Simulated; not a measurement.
Nudged elastic band run: Cl$_{2}$FGaH$_{2}$

Input file:

```yaml
crystal:
  periodic: [false, false, false]
  atoms:
    - { symbol: Ga, position_ang: [-0.619136, 0.172381, 0.083607] }
    - { symbol: H, position_ang: [-0.717598, -1.083198, 1.008706] }
    - { symbol: Cl, position_ang: [-1.322744, 0.104298, -1.925895] }
    - { symbol: Cl, position_ang: [-0.372971, 2.119804, 0.911314] }
    - { symbol: H, position_ang: [1.586472, -1.047731, 0.218279] }
    - { symbol: F, position_ang: [1.445978, -0.265554, -0.29601] }
magnetization:
  spin_polarized: true
basis:
  gaussian: { orbitals: def2-SVP }
hamiltonian:
  xc: lda
neb:
  order_check: false
  images: 9
  f_tol: 0.03
  max_iterations: 6
  final_atoms:
    - { symbol: Ga, position_ang: [-0.00905391, 0.5253764, -0.37055169] }
    - { symbol: H, position_ang: [-0.25302585, -1.22218393, 0.95302266] }
    - { symbol: Cl, position_ang: [-1.43612718, -0.11427416, -1.77951083] }
    - { symbol: Cl, position_ang: [-0.46686101, 1.94484925, 1.11483192] }
    - { symbol: H, position_ang: [0.50592566, -1.25077388, 0.72069361] }
    - { symbol: F, position_ang: [1.65914327, 0.11700632, -0.63848468] }
  initial_path:
    images:
      - { positions_ang: [[-0.619136, 0.172381, 0.083607], [-0.717598, -1.083198, 1.008706], [-1.322744, 0.104298, -1.925895], [-0.372971, 2.119804, 0.911314], [1.586472, -1.047731, 0.218279], [1.445978, -0.265554, -0.29601]] }
      - { positions_ang: [[-0.57911618, 0.23040835, 0.02944635], [-0.58898014, -1.11022217, 0.98212034], [-1.3412413, 0.07792167, -1.92556699], [-0.37914217, 2.11700072, 0.94044765], [1.42274882, -1.03279967, 0.26121048], [1.46573197, -0.28230891, -0.28765683]] }
      - { positions_ang: [[-0.53909636, 0.2884357, -0.0247143], [-0.46036228, -1.13724633, 0.95553469], [-1.35973861, 0.05154534, -1.92523898], [-0.38531334, 2.11419744, 0.9695813], [1.25902565, -1.01786834, 0.30414196], [1.48548594, -0.29906382, -0.27930367]] }
      - { positions_ang: [[-0.49907654, 0.34646305, -0.07887495], [-0.33174442, -1.1642705, 0.92894903], [-1.37823591, 0.02516901, -1.92491097], [-0.39148451, 2.11139416, 0.99871495], [1.09530247, -1.002937, 0.34707344], [1.50523992, -0.31581873, -0.2709505]] }
      - { positions_ang: [[-0.45905671, 0.4044904, -0.1330356], [-0.20312656, -1.19129466, 0.90236337], [-1.39673322, -0.00120732, -1.92458296], [-0.39765568, 2.10859088, 1.02784861], [0.93157929, -0.98800567, 0.39000492], [1.52499389, -0.33257364, -0.26259733]] }
      - { positions_ang: [[-0.41903689, 0.46251775, -0.18719625], [-0.07450871, -1.21831883, 0.87577772], [-1.41523052, -0.02758364, -1.92425495], [-0.40382686, 2.10578761, 1.05698226], [0.76785611, -0.97307434, 0.4329364], [1.54474786, -0.34932855, -0.25424417]] }
      - { positions_ang: [[-0.3370403, 0.47508948, -0.22386734], [-0.11021213, -1.21909185, 0.89122671], [-1.41940985, -0.04492175, -1.89530613], [-0.41643369, 2.07359993, 1.06855219], [0.71547002, -1.02861425, 0.49048784], [1.56762694, -0.25606158, -0.33109227]] }
      - { positions_ang: [[-0.2550437, 0.48766121, -0.26053843], [-0.14591556, -1.21986487, 0.90667569], [-1.42358918, -0.06225985, -1.8663573], [-0.42904052, 2.04141226, 1.08012212], [0.66308393, -1.08415416, 0.54803928], [1.59050603, -0.1627946, -0.40794037]] }
      - { positions_ang: [[-0.1730471, 0.50023294, -0.29720951], [-0.18161899, -1.22063789, 0.92212468], [-1.42776852, -0.07959795, -1.83740848], [-0.44164735, 2.00922459, 1.09169205], [0.61069784, -1.13969406, 0.60559073], [1.61338511, -0.06952763, -0.48478847]] }
      - { positions_ang: [[-0.09105051, 0.51280467, -0.3338806], [-0.21732242, -1.22141091, 0.93757367], [-1.43194785, -0.09693606, -1.80845965], [-0.45425418, 1.97703692, 1.10326199], [0.55831175, -1.19523397, 0.66314217], [1.63626419, 0.02373934, -0.56163657]] }
      - { positions_ang: [[-0.00905391, 0.5253764, -0.37055169], [-0.25302585, -1.22218393, 0.95302266], [-1.43612718, -0.11427416, -1.77951083], [-0.46686101, 1.94484925, 1.11483192], [0.50592566, -1.25077388, 0.72069361], [1.65914327, 0.11700632, -0.63848468]] }
```

Launched with:

```bash
$ dft run input.yaml --threads 2 --pin off --max-ram 3072MiB --backend cpu --events-out ev --progress --plain --runs-dir out
```

Output, in part (warnings, iteration lines):

```
NEB end point (image 0): max|allowed force component| = 6.498e-3 eV/Å (the criterion of neb.relax_end_points is 1.000e-2)
NEB end point (image 10): max|allowed force component| = 5.803e-3 eV/Å (the criterion of neb.relax_end_points is 1.000e-2)
NEB iter   1: max|band force component| = 2.460e0 eV/Å  barrier→ = 0.7868 eV  barrier← = 0.9617 eV  Δτ_max = 0.2000 Å  (290 SCF iters)
NEB iter   2: max|band force component| = 1.125e0 eV/Å  barrier→ = 0.3937 eV  barrier← = 0.5686 eV  Δτ_max = 0.1951 Å  (264 SCF iters)
NEB iter   3: max|band force component| = 9.758e-1 eV/Å  barrier→ = 0.3271 eV  barrier← = 0.5020 eV  Δτ_max = 0.1412 Å  (254 SCF iters)
NEB iter   4: max|band force component| = 6.098e-1 eV/Å  barrier→ = 0.3129 eV  barrier← = 0.4878 eV  Δτ_max = 0.0593 Å  (244 SCF iters)
NEB iter   5: max|band force component| = 3.783e-1 eV/Å  barrier→ = 0.3071 eV  barrier← = 0.4819 eV  CI = image 5  Δτ_max = 0.0821 Å  (238 SCF iters)
NEB iter   6: max|band force component| = 3.097e-1 eV/Å  barrier→ = 0.3446 eV  barrier← = 0.5194 eV  CI = image 5  Δτ_max = 0.0588 Å  (244 SCF iters)
Error: NEB band did not converge after 6 iterations: max|band force component| = 3.10e-1 eV/Å (threshold 3.0e-2); raise `neb.max_iterations` in a new run, which can start from the last band evaluated (`neb.initial_path`, with `crystal.atoms` and `neb.final_atoms` set to its first and last images), …
```

The run ended unconverged. The band didn't meet its force threshold, so its energies are provisional: the largest band force was still 0.31 eV/Å, and over the last iterations the top moved between 0.31 and 0.34 eV. The orbitals stay closed-shell, which can raise the energy where a bond breaks towards radicals; this wasn't checked here.

Final band (atoms are numbered from 1 in the order of the input):

| image | path coordinate (Å) | energy (kJ/mol) | Ga1–H2 (Å) | H5–F6 (Å) | H2–H5 (Å) |
| --- | --- | --- | --- | --- | --- |
| 0 | 0.00 | 0.0 | 1.56 | 0.95 | 2.44 |
| 1 | 0.24 | 0.7 | 1.57 | 0.95 | 2.12 |
| 2 | 0.47 | 2.7 | 1.58 | 0.96 | 1.81 |
| 3 | 0.71 | 7.7 | 1.61 | 0.98 | 1.51 |
| 4 | 0.94 | 20.8 | 1.66 | 1.04 | 1.24 |
| 5 | 1.18 | 33.2 | 1.75 | 1.23 | 1.02 |
| 6 | 1.37 | 26.6 | 1.84 | 1.38 | 0.94 |
| 7 | 1.57 | 7.1 | 1.95 | 1.59 | 0.85 |
| 8 | 1.76 | -8.1 | 2.08 | 1.80 | 0.81 |
| 9 | 1.96 | -15.2 | 2.18 | 2.03 | 0.80 |
| 10 | 2.15 | -16.9 | 2.21 | 2.25 | 0.79 |

Time of the run: 93 s on 2 threads of Arm Neoverse V1, on a shared host, peak memory 0.16 GiB.
